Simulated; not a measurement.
Os, configuration [Kr] 4d10 4f14 5s2 5p5 5d6 6s2 7s1 (not the ground configuration).

Method: Dirac Kohn-Sham, PBE, spin-unpolarised, spherical densities, finite nucleus; open shells fill j = l - 1/2 first; Fermi nuclear charge, rms radius 5.4126 fm; computed with a radial shooting solver on a logarithmic mesh with Libxc functionals.

Energy parts (eV):
| part | energy |
|---|---|
| total | -470126.12 |
| kinetic | 533382.48 |
| electron-nucleus | -1177081.60 |
| Hartree | 182834.90 |
| exchange-correlation | -9261.90 |

Orbitals (lengths in bohr, moments of r in powers of bohr; <r^-3> diverges for s and p1/2):
[
 {"orbital": "1s1/2", "occ.": "2", "eigenvalue (eV)": "-73745.68", "<r^-3>": "-"},
 {"orbital": "2s1/2", "occ.": "2", "eigenvalue (eV)": "-12842.98", "<r^-3>": "-"},
 {"orbital": "2p1/2", "occ.": "2", "eigenvalue (eV)": "-12299.37", "<r^-3>": "-"},
 {"orbital": "2p3/2", "occ.": "4", "eigenvalue (eV)": "-10768.18", "<r^-3>": "17910"},
 {"orbital": "3s1/2", "occ.": "2", "eigenvalue (eV)": "-2995.936", "<r^-3>": "-"},
 {"orbital": "3p1/2", "occ.": "2", "eigenvalue (eV)": "-2752.097", "<r^-3>": "-"},
 {"orbital": "3p3/2", "occ.": "4", "eigenvalue (eV)": "-2418.189", "<r^-3>": "4098"},
 {"orbital": "3d3/2", "occ.": "4", "eigenvalue (eV)": "-2008.725", "<r^-3>": "711.4"},
 {"orbital": "3d5/2", "occ.": "6", "eigenvalue (eV)": "-1936.391", "<r^-3>": "599.2"},
 {"orbital": "4s1/2", "occ.": "2", "eigenvalue (eV)": "-639.8309", "<r^-3>": "-"},
 {"orbital": "4p1/2", "occ.": "2", "eigenvalue (eV)": "-537.3791", "<r^-3>": "-"},
 {"orbital": "4p3/2", "occ.": "4", "eigenvalue (eV)": "-458.9583", "<r^-3>": "963.8"},
 {"orbital": "4d3/2", "occ.": "4", "eigenvalue (eV)": "-290.6127", "<r^-3>": "148.0"},
 {"orbital": "4d5/2", "occ.": "6", "eigenvalue (eV)": "-276.0835", "<r^-3>": "122.0"},
 {"orbital": "5s1/2", "occ.": "2", "eigenvalue (eV)": "-100.1777", "<r^-3>": "-"},
 {"orbital": "5p1/2", "occ.": "2", "eigenvalue (eV)": "-68.3390", "<r^-3>": "-"},
 {"orbital": "4f5/2", "occ.": "6", "eigenvalue (eV)": "-62.9934", "<r^-3>": "23.66"},
 {"orbital": "4f7/2", "occ.": "8", "eigenvalue (eV)": "-60.1807", "<r^-3>": "22.53"},
 {"orbital": "5p3/2", "occ.": "3", "eigenvalue (eV)": "-55.8294", "<r^-3>": "151.3"},
 {"orbital": "5d3/2", "occ.": "4", "eigenvalue (eV)": "-13.9425", "<r^-3>": "12.78"},
 {"orbital": "5d5/2", "occ.": "2", "eigenvalue (eV)": "-12.7272", "<r^-3>": "10.20"},
 {"orbital": "6s1/2", "occ.": "2", "eigenvalue (eV)": "-10.6786", "<r^-3>": "-"},
 {"orbital": "7s1/2", "occ.": "1", "eigenvalue (eV)": "-1.5561", "<r^-3>": "-"}
]

The highest occupied level is 7s1/2 at -1.556 eV. The electron density at the nucleus is 1.675e+06 e/bohr^3. Summed over all electrons, <r^2> = 128.9 bohr^2, which gives a Langevin (diamagnetic) susceptibility term of -102 x 10^-6 cm^3/mol. The density falls to 0.001 e/bohr^3 at r = 4.36 bohr.

Run time: the calculation behind this took 0.24 s (wall time) on one thread (processor not recorded).
